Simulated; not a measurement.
Results of a calculation; reference values are marked as such.
How relativity changes the ionisation of neutral rutherfordium ([Rn] 5f14 6d2 7s2) to Rf+ ([Rn] 5f14 6d1 7s2). Spin-unpolarised spherical Kohn-Sham, PBE, point nucleus unless stated (finite: rms radius 5.9532 fm), a radial shooting solver on a logarithmic mesh with Libxc functionals. A level marked "c x" has the speed of light scaled by that factor and shares open shells by 2j + 1; other Dirac levels either fill j = l - 1/2 first or share by 2j + 1.

| level | E(Rf) (hartree) | E(Rf+) (hartree) | IE (eV) | HOMO | <r> HOMO (bohr) |
|---|---|---|---|---|---|
| non-rel. | -34341.6664 | -34341.3678 | 8.127 | 7s | 4.091 |
| scalar-rel. | -38524.7897 | -38524.5847 | 5.579 | 6d | 2.850 |
| scalar-rel., finite nucleus | -38460.8891 | -38460.6832 | 5.603 | 6d | 2.846 |
| Dirac, 2j+1 shares | -38778.9484 | -38778.7420 | 5.618 | 6d5/2 | 2.999 |
| Dirac, low j first | -38778.9860 | -38778.7662 | 5.980 | 6d3/2 | 2.722 |
| Dirac, 2j+1 shares, finite nucleus | -38712.9819 | -38712.7745 | 5.642 | 6d5/2 | 2.993 |
| Dirac, c x 1.25 | -36777.6438 | -36777.4032 | 6.547 | 6d5/2 | 2.760 |
| Dirac, c x 5 | -34467.9184 | -34467.6233 | 8.030 | 7s1/2 | 4.065 |
| Dirac, c x 100 | -34341.9788 | -34341.6801 | 8.127 | 7s1/2 | 4.091 |

NIST Atomic Spectra Database: 6.02 eV (theoretical). The relativistic part of the total energy of Rf is -4371 hartree (Dirac, 2j+1 shares, finite nucleus), 13 % of the non-relativistic value. Spin polarisation and multiplet splitting of open shells are left out at every level.

Beside tabulated values, note that relativity, absent from the non-relativistic runs, is large for the heavy elements, and spin-unpolarised runs miss the spin-polarisation part of the exchange energy of open shells, and scalar-relativistic runs lack spin-orbit coupling.

Time and hardware: 18 timed runs behind this took 0.11 to 0.26 s of wall time each (median 0.2 s), on one thread (processor not recorded).
